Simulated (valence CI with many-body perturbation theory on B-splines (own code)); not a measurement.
The numbers below are computed, except where a source is named.
**Mc102+: magnetic and hyperfine properties of the levels**

Method: relativistic CI+MBPT: three valence electrons over a frozen Dirac-Fock core [Ne], radial functions for each j: 11 s, 11 p, 9 d, 7 f, 5 g, 2 h, 1 i, with the one-electron correlation potential Σ1, the two-electron term Σ2, the three-electron term Σ3, Breit, model QED; selected CI, second order for the rest (own B-spline code, finite nucleus).

The last digits are not significant, and no measured levels were compared; by estimate large intervals hold to a few tenths of a per cent, small ones and those within an open d or f shell to about a per cent. The start configuration was taken from a lighter ion of the sequence.

A/g_I is the dipole constant over the nuclear g factor μ/I (μ in nuclear magnetons, uniformly magnetised nucleus), B/Q the quadrupole constant per barn. Both hold the static response of the core; the bare values leave it out. Large factors of s and p1/2 electrons are usually good to 5 to 10 %; those of open d and f shells near neutrality can be off by tens of per cent, and small factors of p3/2, d and f electrons come from cancelling terms and can be off by a factor of two or in sign, in half-filled shells by more. B is blank for J = 1/2, where it vanishes, and for nearly pure S terms. Energies count from the lowest level.

Levels are named by their leading jj configuration (3d3/2^4 stands for four electrons in 3d with j = 3/2), which in mixed levels can hold well under half, so a name can repeat and another be missing. Letters in brackets count levels of one name in rising energy.

```tsv
Level	E (× 10³ cm⁻¹)	g	A/g_I (MHz)	A/g_I bare	B/Q (MHz/b)	B/Q bare
(3s^2 3p1/2) J=1/2	0.00	0.608	3.89e+07	3.83e+07		
(3s 3p1/2^2) J=1/2	2661.2	1.969	8.41e+07	8.27e+07		
(3s^2 3p3/2) J=3/2	28508	1.297	1090000	1070000	2520000	2500000
(3s 3p1/2 3p3/2) J=3/2 [a]	30674	1.563	1.35e+07	1.33e+07	2090000	2080000
(3s 3p1/2 3p3/2) J=5/2	30940	1.292	2.53e+07	2.48e+07	2370000	2350000
(3s 3p1/2 3p3/2) J=3/2 [b]	31164	0.967	5040000	4990000	830000	826000
(3s 3p1/2 3p3/2) J=1/2	31372	1.299	-3.93e+07	-3.87e+07		
(3s^2 3d3/2) J=3/2	31912	0.820	310000	346000	705000	708000
(3s 3p1/2 3d3/2) J=3/2 [a]	33603	0.604	-4770000	-4640000	640000	644000
(3p1/2^2 3p3/2) J=3/2	33890	1.138	5780000	5700000	1720000	1700000
(3s 3p1/2 3d3/2) J=5/2	33907	0.974	2.50e+07	2.46e+07	392000	402000
(3s 3p1/2 3d3/2) J=1/2	34361	0.413	-4.01e+07	-3.94e+07		
(3s 3p1/2 3d3/2) J=3/2 [b]	34560	1.225	1.72e+07	1.70e+07	760000	757000
(3s^2 3d5/2) J=5/2	36694	1.166	268000	277000	451000	450000
(3p1/2^2 3d3/2) J=3/2	36833	0.761	588000	604000	467000	476000
(3s 3p1/2 3d5/2) J=5/2 [a]	38907	1.332	6750000	6650000	422000	421000
(3s 3p1/2 3d5/2) J=7/2	39138	1.200	1.78e+07	1.75e+07	302000	302000
(3s 3p1/2 3d5/2) J=5/2 [b]	39299	1.010	691000	714000	380000	379000
(3s 3p1/2 3d5/2) J=3/2	39330	1.112	-2.42e+07	-2.38e+07	235000	235000
(3p1/2^2 3d5/2) J=5/2	42083	1.167	181000	211000	388000	388000
(3s 3p3/2^2) J=5/2	59350	1.423	1.78e+07	1.75e+07	162000	160000
(3s 3p3/2^2) J=1/2	59893	1.935	8.45e+07	8.30e+07		
(3s 3p3/2^2) J=3/2	59987	1.168	-1.56e+07	-1.53e+07	-134000	-132000
(3p1/2 3p3/2^2) J=5/2	62099	1.179	1.29e+07	1.27e+07	98900	98100
(3p1/2 3p3/2^2) J=3/2	62238	1.413	666000	659000	-147000	-147000
(3s 3p3/2 3d3/2) J=1/2 [a]	62446	1.720	6.17e+07	6.06e+07		
(3s 3p3/2 3d3/2) J=3/2 [a]	62476	1.210	817000	817000	150000	142000
(3s 3p3/2 3d3/2) J=1/2 [b]	62523	0.985	8220000	8120000		
(3s 3p3/2 3d3/2) J=7/2	62560	1.169	1.27e+07	1.26e+07	2970000	2960000
(3s 3p3/2 3d3/2) J=5/2 [a]	62605	1.108	2990000	2960000	1550000	1530000
(3s 3p3/2 3d3/2) J=3/2 [b]	63019	0.996	4690000	4630000	-1220000	-1210000
(3s 3p3/2 3d3/2) J=5/2 [b]	63148	0.987	-883000	-844000	1000000	1000000
(3s 3p3/2 3d3/2) J=1/2 [c]	63286	0.602	2.66e+07	2.62e+07		
(3p1/2 3p3/2 3d3/2) J=5/2 [a]	64889	0.935	8790000	8670000	-186000	-181000
(3p1/2 3p3/2 3d3/2) J=3/2 [a]	65021	0.848	5490000	5420000	-1400000	-1380000
(3p1/2 3p3/2 3d3/2) J=1/2 [a]	65075	0.153	1.93e+07	1.90e+07		
(3p1/2 3p3/2 3d3/2) J=7/2	65134	0.975	6250000	6170000	2930000	2920000
(3p1/2 3p3/2 3d3/2) J=3/2 [b]	65465	0.883	-8440000	-8270000	166000	162000
(3p1/2 3p3/2 3d3/2) J=5/2 [b]	65490	1.075	439000	449000	1990000	1980000
(3p1/2 3p3/2 3d3/2) J=1/2 [b]	65555	1.696	2.48e+07	2.44e+07
```

Cost: the run behind this needed 91 s of wall time on one thread of Arm Neoverse V2. The host was shared, so the time is rough.
